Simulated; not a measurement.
`[SiH3]BOC[SiH3]` + `[OH][GaH][F]` → `[F][GaH][O][SiH3]` + `BOC[SiH3]`  (cleavage of the Si–B bond)

Computed with an electronic-structure code on PBE0-D4/def2-TZVP structures; ΔE is electronic, products minus reactants. CCSD(T)/CBS is the MP2 limit (def2-TZVPP, def2-QZVPP) plus CCSD(T) − MP2 in def2-TZVPP, frozen cores. Functionals use def2-TZVPP. B3LYP here is the variant with VWN-RPA as its local correlation; programs differ in this. For Ga outer-core shells are correlated without core-valence functions, which leaves a few kJ/mol of doubt a bond. Scalar relativity is left out up to krypton. One conformer a species, not always the lowest.

| level | ΔE (kJ/mol) | difference from CCSD(T)/CBS |
| --- | --- | --- |
| r2SCAN-D4 | -121.8 | 7.0 |
| PBE0-D4 | -112.5 | 16.3 |
| ωB97X-V | -127.4 | 1.4 |
| B2PLYP | -135.5 | -6.7 |
| PBE | -102.3 | 26.5 |
| r2SCAN | -122.2 | 6.6 |
| PBE0 | -113.3 | 15.5 |
| B3LYP | -131.3 | -2.5 |
| HF/def2-TZVPP | -165.1 | -36.3 |
| MP2/def2-TZVPP | -137.8 | -9.0 |
| CCSD/def2-TZVPP | -133.9 | -5.1 |
| HF/def2-QZVPP | -166.9 | -38.1 |
| MP2/def2-QZVPP | -138.2 | -9.4 |
| SCS-MP2/def2-QZVPP | -143.0 | -14.2 |
| HF/CBS(def2) | -167.2 | -38.4 |
| CCSD/CBS(def2) | -133.6 | -4.8 |
| CCSD(T)/CBS | -128.8 | 0 |

Largest T1 diagnostic among the species: 0.015.

From PBE to PBE0 (25 % exact exchange), in def2-TZVPP and without D4, ΔE moves by −10.9 kJ/mol. In def2-TZVPP, CCSD(T) changes the Hartree–Fock value by +36.1 kJ/mol (the triples alone add +4.9 kJ/mol) and MP2 changes it by +27.3 kJ/mol.

CCSD(T)/CBS has its own doubt, a few kJ/mol and more with outer-core shells, so smaller differences from it don't rank the levels.

Wall times of runs on species here (5 to 14 atoms): PBE0-D4/def2-TZVPP single point (4 runs), 2.8 to 4.7 s each on 2 to 4 threads; CCSD(T)/def2-TZVPP single point (4 runs), 3.7 s to 18 min each on 2 to 4 threads, plus one NVIDIA H100 GPU for one of the runs. They ran on AMD EPYC 7R13 or Arm Neoverse V1 (where recorded). Some hosts and some GPUs were shared, so the times are rough. The program was a development build.
